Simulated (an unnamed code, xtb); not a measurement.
# Relative energy of two isomers of C4H9BF2S

Structure X is `C[C@H](CCS)B(F)F`, a singlet and structure Y is `C[C@H](S)CCB(F)F`, a singlet. Both are isolated molecules in the gas phase, relaxed with B3LYP/def2-SVP, each in the lowest conformer that the search found.

Estimate which is lower in electronic energy at CCSD(T)/def2-SVP + ΔMP2/def2-TZVPP, and by roughly how much.

The CCSD(T)/def2-SVP + ΔMP2/def2-TZVPP calculation puts structure Y lower, by 3.0 kcal/mol.

The same difference at several levels:

```tsv
level	geometry	E(Y) − E(X) (kcal/mol)	departure from the last row (kcal/mol)	job, with rough time for the two
GFN2-xTB	GFN2-xTB	−3.5	−0.4	optimisation
HF/STO-3G	GFN2-xTB	−1.6	+1.4	single point, 0.48 s
r2SCAN-D4/def2-SVP	GFN2-xTB	−3.0	0.0	single point, 5.1 s
B3LYP/def2-SVP	B3LYP/def2-SVP	−2.6	+0.4	optimisation, 2 min
HF/def2-SVP	B3LYP/def2-SVP	−3.1	−0.1	part of the CCSD(T) run
MP2/def2-SVP	B3LYP/def2-SVP	−3.3	−0.3	part of the CCSD(T) run
CCSD(T)/def2-SVP	B3LYP/def2-SVP	−3.0	0.0	single point
CCSD(T)/def2-SVP + ΔMP2/def2-TZVPP	B3LYP/def2-SVP	−3.0		single point, 2.6 min
```

As drawn, both hold the same kinds of bond in the same numbers.

The levels shown agree on the order. The largest departure from CCSD(T)/def2-SVP + ΔMP2/def2-TZVPP is that of HF/STO-3G, 1.4 kcal/mol. The last row adds to CCSD(T) the change of the MP2 difference between the two basis sets, here 0.0 kcal/mol.

With thermal terms from frequencies at re-optimised GFN2-xTB minima (ideal gas, soft modes damped towards free rotors, one conformer each, 298.15 K, 1 atm): on the last row, ΔE + ΔZPE = −3.3, ΔH = −3.3, ΔG = −3.2 kcal/mol.

The correlated steps freeze 12 core orbitals. Run with the unnamed code, xtb 6.7.1; the last row on 4 threads of Arm Neoverse V1 on a shared host.

Wall time of the runs with 17 atoms in the input: unnamed code (10 runs), 0.24 to 66 s each. They ran on 4 threads of Arm Neoverse V1. Each time covers all that its run computed. The machines were shared with other jobs. The unnamed code was a development build.
